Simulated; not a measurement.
**Nudged elastic band run: Pt$_{4}$S$_{8}$Br**

Input:

```yaml
crystal:
  lattice:
    - [7.14, 0.0, 0.0]
    - [-3.57, 6.183421, 0.0]
    - [0.0, 0.0, 13.9]
  atoms:
    - { symbol: Pt, position: [-0.02214785, -0.00368286, 0.17153811] }
    - { symbol: S, position: [0.31093211, 0.15989466, 0.25712379], spin: 0.12 }
    - { symbol: S, position: [0.14620174, 0.33186858, 0.08351871] }
    - { symbol: Pt, position: [-0.02018612, 0.49766177, 0.17314969] }
    - { symbol: S, position: [0.31477667, 0.66532088, 0.26063842] }
    - { symbol: S, position: [0.14522592, 0.82853977, 0.08321814] }
    - { symbol: Pt, position: [0.48041979, -0.00368028, 0.17151672] }
    - { symbol: S, position: [0.81264416, 0.16337976, 0.26084696] }
    - { symbol: S, position: [0.64766292, 0.33190056, 0.08351156] }
    - { symbol: Pt, position: [0.48237964, 0.50278982, 0.17077447], spin: 0.12 }
    - { symbol: S, position: [0.81250837, 0.66530287, 0.26064594] }
    - { symbol: S, position: [0.65021816, 0.83845219, 0.08080873], spin: 0.12 }
    - { symbol: Br, position: [0.2420396, 0.02143297, 0.42184516], spin: 0.24 }
magnetization:
  spin_polarized: true
basis:
  ecutwfc: 420.0
kpoints:
  mp_grid: { grid: [2, 2, 1] }
hamiltonian:
  xc: pbe
  dispersion: d3bj
scf:
  occupations: { method: gaussian, width: 0.02 }
  lower_state_search: "off"
neb:
  images: 5
  f_tol: 0.03
  initial_path: linear
  max_iterations: 34
  final_atoms:
    - { symbol: Pt, position: [-0.0201861, -0.0023382, 0.17314969] }
    - { symbol: S, position: [0.31477669, 0.16532091, 0.26063842] }
    - { symbol: S, position: [0.14522594, 0.3285398, 0.08321814] }
    - { symbol: Pt, position: [-0.02214783, 0.49631717, 0.17153811] }
    - { symbol: S, position: [0.31093213, 0.65989469, 0.25712379] }
    - { symbol: S, position: [0.14620176, 0.83186861, 0.08351871] }
    - { symbol: Pt, position: [0.48237966, 0.00278985, 0.17077447] }
    - { symbol: S, position: [0.81250839, 0.1653029, 0.26064594] }
    - { symbol: S, position: [0.65021818, 0.33845222, 0.08080873] }
    - { symbol: Pt, position: [0.48041981, 0.49631975, 0.17151672] }
    - { symbol: S, position: [0.81264418, 0.66337979, 0.26084696] }
    - { symbol: S, position: [0.64766294, 0.83190059, 0.08351156] }
    - { symbol: Br, position: [0.24203962, 0.521433, 0.42184516] }
  order_check: true
```

Command:

```bash
$ dft run input.yaml --threads 2 --pin off --max-ram 5120MiB --backend cpu --events-out ev --progress --plain --runs-dir out
```

Output, in part (warnings, iteration lines):

```
NEB end point (image 0): max|allowed force component| = 6.094e-3 eV/Å (the criterion of neb.relax_end_points is 1.000e-2)
NEB end point (image 6): max|allowed force component| = 6.095e-3 eV/Å (the criterion of neb.relax_end_points is 1.000e-2)
NEB iter   1: max|band force component| = 5.789e-1 eV/Å  barrier→ = 0.2267 eV  barrier← = 0.2267 eV  Δτ_max = 0.0785 Å  (127 SCF iters)
NEB iter   2: max|band force component| = 4.627e-1 eV/Å  barrier→ = 0.1978 eV  barrier← = 0.1978 eV  CI = image 4  Δτ_max = 0.1999 Å  (55 SCF iters)
NEB iter   3: max|band force component| = 1.771e-1 eV/Å  barrier→ = 0.2319 eV  barrier← = 0.2319 eV  CI = image 4  Δτ_max = 0.0763 Å  (57 SCF iters)
NEB iter   4: max|band force component| = 6.358e-2 eV/Å  barrier→ = 0.2249 eV  barrier← = 0.2249 eV  CI = image 4  Δτ_max = 0.0492 Å  (49 SCF iters)
NEB iter   5: max|band force component| = 3.909e-2 eV/Å  barrier→ = 0.2242 eV  barrier← = 0.2242 eV  CI = image 4  Δτ_max = 0.0100 Å  (47 SCF iters)
NEB iter   6: max|band force component| = 1.131e-2 eV/Å  barrier→ = 0.2241 eV  barrier← = 0.2241 eV  CI = image 4  Δτ_max = 0.0000 Å  (377 SCF iters)
```

The run converged. Beside the main top the profile has a ripple of under 15 meV (maxima at images 1, 4), which may be a very shallow well or noise. By the program's own check the climbing image is a first-order saddle point (lowest curvatures found: -3.40 and 0.57 eV/Å²). Limits of this set-up: coarse k mesh, slab without dipole correction.

Final band (atoms are numbered from 1 in the order of the input):

```tsv
image	path coordinate (Å)	energy (eV)	S2–Br13 (Å)	S5–Br13 (Å)
0	0.00	0.000	2.44	3.62
1	0.63	0.014	2.42	4.17
2	1.27	0.004	2.43	3.82
3	1.90	0.025	2.50	3.31
4	2.53	0.224	2.88	2.88
5	3.05	0.050	3.22	2.54
6	3.56	0.000	3.62	2.44
```

Run time: 13 min on 2 threads of Intel(R) Xeon(R) 6975P-C (Granite Rapids) (shared host), peak memory 2.6 GiB.
